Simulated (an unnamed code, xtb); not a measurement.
# Isomers of C4H4BF2N in order of energy

3 gas-phase structures of C4H4BF2N, from a drawn sample of its isomers (lower ones may exist). Each was relaxed with GFN2-xTB:

A. `C/C(=C/C#N)B(F)F`, a singlet
B. `FB(F)c1cc[nH]c1`, a singlet
C. `C=C(C#N)CB(F)F`, a singlet

Task: Which do you expect lowest at r2SCAN-D4/def2-SVP, and how would the others follow?

Result: Calculated order at r2SCAN-D4/def2-SVP: B (0.000), A (1.285), C (1.429) eV.

Energies above the lowest of each column, in eV; the last columns are at PBE0-D3(BJ)/def2-SVP geometries and were run for some of them only (a dash: not run or not comparable):

```
structure  GFN2-xTB  HF/STO-3G  r2SCAN-D4/def2-SVP  PBE0-D3(BJ)/def2-SVP  CCSD(T)/def2-SVP + ΔMP2/def2-TZVPP
        B     0.000      0.000               0.000                 0.000                               0.000
        A     1.784      0.608               1.285                 1.401                               0.847
        C     1.896      0.780               1.429                     –                                   –
```

Every level run on B puts it lowest or level with the lowest. Some further structures that were screened fall inside this span and aren't listed. Flexible structures stand in one conformer each, not always the lowest. Frequencies (GFN2-xTB) were run for A, B alone. ΔMP2 is the change of the MP2 energy from the smaller to the larger basis.

Programs: unnamed code, xtb 6.7.1.

Wall time of the runs with 12 atoms in the input: unnamed code (12 runs), 0.14 to 20 s each. They ran on 4 threads of Arm Neoverse V2. The times give a sense of scale. The hosts were shared, so the times are rough. The unnamed code was a development build.
